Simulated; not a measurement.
A set of 12 reactions (ligand exchange), with CCSD(T)/CBS values in kJ/mol:

```json
{"reaction": "`N[SiH]([SiH3])O[SiH3]` + H₂S → `N[SiH]([SiH3])S` + `O[SiH3]`", "ΔE": "57.4"}
{"reaction": "`CC(O)(F)BCl` + `C[SeH]` → `C[Se]BCl` + `CC(O)F`", "ΔE": "-104.6"}
{"reaction": "`CB[S][GeH3]` + `CCO` → `CBOCC` + `[SH][GeH3]`", "ΔE": "-56.8"}
{"reaction": "`NC(F)[SiH3]` + `[OH][GeH]([F])[F]` → `[F][GeH]([F])[O][SiH3]` + `NCF`", "ΔE": "-124.8"}
{"reaction": "`C[SiH](C)[GeH3]` + `CN[SiH3]` → `C[N]([SiH3])[GeH3]` + `C[SiH2]C`", "ΔE": "6.7"}
{"reaction": "`C=C=N[SiH](F)F` + `O[SiH](O)O` → `O[SiH](O)O[SiH](F)F` + `C=C=N`", "ΔE": "-64.7"}
{"reaction": "`C[SiH2]B[NH][AlH2]` + `SBS` → `[AlH2][S]BS` + `C[SiH2]BN`", "ΔE": "-33.5"}
{"reaction": "`[F][AlH][SiH2]Cl` + `N[SiH2]N` → `N[SiH2][NH][AlH][F]` + `[SiH3]Cl`", "ΔE": "-107.3"}
{"reaction": "`C[O][GeH]([Cl])[S]C` + CH₃NH₂ → `C[NH][GeH]([Cl])[O]C` + CH₃SH", "ΔE": "35.8"}
{"reaction": "`[F][GaH][GaH2]` + HBr → `[F][GaH][Br]` + `[GaH3]`", "ΔE": "-83.6"}
{"reaction": "`[CH3][AlH][O]BN` + `[SiH3]N[SiH3]` → `[CH3][AlH][N]([SiH3])[SiH3]` + `NBO`", "ΔE": "33.5"}
{"reaction": "`[CH3][AlH][O]BN` + `O[SiH2]O` → `[CH3][AlH][O][SiH2]O` + `NBO`", "ΔE": "-20.8"}
```

Isolated molecules relaxed with PBE0-D4/def2-TZVP; ΔE leaves out vibrations. CBS: MP2 limit from def2 TZ/QZ plus the TZ coupled-cluster correction, frozen cores. This one scheme is used for every species. DFT in def2-TZVPP. B3LYP here is the variant with VWN-RPA as its local correlation; programs differ in this. For Br, Ga, Ge, Se outer-core shells are correlated without core-valence functions, which leaves a few kJ/mol of doubt a bond. Scalar relativity is left out up to krypton. One conformer a species, not always the lowest.

(1) Give the mean, mean absolute and largest difference (level minus CCSD(T)/CBS, kJ/mol) for: r2SCAN-D4, PBE0-D4, B3LYP-D4, ωB97X-V, ωB97M-V, B2PLYP, r2SCAN, PBE0, MP2/def2-TZVPP, SCS-MP2/def2-TZVPP, CCSD/def2-TZVPP, MP2/def2-QZVPP, SCS-MP2/def2-QZVPP, CCSD/CBS(def2). (An estimate is asked.)

The largest T1 diagnostic in the set is 0.015, for `C=C=N` (customary mark 0.02).

CCSD(T)/CBS is a level of theory with its own doubt, and the functionals carry their triple-zeta basis error, so these figures describe this set and don't rank the functionals.

## Answers

(1) Computed: 
```csv
level,mean,mean absolute,largest
r2SCAN-D4,1.4,3.1,8.0
PBE0-D4,3.1,6.3,15.0
B3LYP-D4,2.3,3.1,5.1
ωB97X-V,1.1,3.0,8.5
ωB97M-V,0.8,2.7,8.3
B2PLYP,0.4,2.7,10.2
r2SCAN,1.4,3.6,8.3
PBE0,3.5,6.8,16.2
MP2/def2-TZVPP,-3.0,4.2,-11.5
SCS-MP2/def2-TZVPP,-2.9,5.0,-11.3
CCSD/def2-TZVPP,-0.9,4.0,6.2
MP2/def2-QZVPP,-2.6,4.1,-10.0
SCS-MP2/def2-QZVPP,-2.6,4.4,-9.7
CCSD/CBS(def2),0.0,1.9,4.2
```

Wall-clock times of runs on species here (2 to 15 atoms): PBE0-D4/def2-TZVPP single point (46 runs), 0.25 to 20 s each on 2 to 4 threads, plus one NVIDIA H100 GPU for 6 of the runs; wB97X-V/def2-TZVPP single point (46 runs), 0.45 to 31 s each on 2 to 4 threads, plus one NVIDIA H100 GPU for 6 of the runs; MP2/def2-QZVPP single point (36 runs), 4 to 86 s each on 2 to 4 threads, plus one NVIDIA H100 GPU for 5 of the runs; PBE0-D4/def2-TZVP vibrational analysis (35 runs), 2.9 s to 9.5 min each on 2 to 4 threads, plus one NVIDIA H100 GPU for one of the runs. They ran on various AMD EPYC, Arm Neoverse and Intel Xeon processors (where recorded). Some hosts and some GPUs were shared with other jobs. The program was a development build.
